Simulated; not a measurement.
CH₉B₂NSi, SMILES `BCB(N)[SiH3]`. The species carries charge 0 and has multiplicity 1. All single points use the PBE0-D4/def2-TZVP geometry. It is one conformer, not always the lowest.

```xyz
14

B     1.211    0.858    1.408
C     1.222    0.659   -0.117
B    -0.274    0.133   -0.327
N    -1.336    1.017   -0.148
Si   -0.657   -1.798   -0.789
H     1.434   -0.052    2.155
H     0.888    1.912    1.883
H     1.924   -0.099   -0.469
H     1.340    1.589   -0.680
H    -2.300    0.755   -0.271
H    -1.212    1.986    0.103
H    -2.120   -2.091   -0.861
H    -0.058   -2.715    0.222
H    -0.062   -2.154   -2.109
```

(1) What is the dipole moment at ωB97M-V/def2-TZVPP? (Best estimate.)

(2) And with PBE, r2SCAN, B3LYP? (An estimate is asked.)

(3) Give the Mulliken charges with ωB97M-V, B3LYP, PBE in def2-TZVPP. (Best estimate.)

Answers

(1) The program gave: 2.26 D, with components (-1.18, 1.87, -0.46) D in this frame, pointing from negative to positive charge.

(2) The calculation gave: PBE 2.34 D, r2SCAN 2.29 D, B3LYP 2.26 D.

(3) Computed: 
```csv
atom,ωB97M-V,B3LYP,PBE
B1,-0.19,-0.12,-0.12
C2,-0.26,-0.20,-0.18
B3,0.13,0.15,0.12
N4,-0.20,-0.23,-0.23
Si5,-0.01,0.08,0.02
H6,0.07,0.03,0.02
H7,0.06,0.02,0.01
H8,0.11,0.10,0.10
H9,0.12,0.10,0.10
H10,0.14,0.17,0.18
H11,0.13,0.16,0.17
H12,-0.05,-0.09,-0.08
H13,-0.03,-0.07,-0.05
H14,-0.03,-0.07,-0.06
```

B3LYP here is the variant with VWN-RPA as its local correlation; programs differ in this.

Wall-clock times of runs on this molecule (14 atoms): PBE0-D4/def2-TZVPP single point, 2.4 s; B97M-V/def2-TZVPP single point, 6 s; wB97M-V/def2-TZVPP single point, 8 s; PBE0-D4/def2-TZVP relaxation, 70 s; PBE0-D4/def2-TZVP vibrational analysis, 2.3 min. They ran on 4 threads of Intel Xeon Platinum 8581C. The hosts were shared, and the program was a development build.
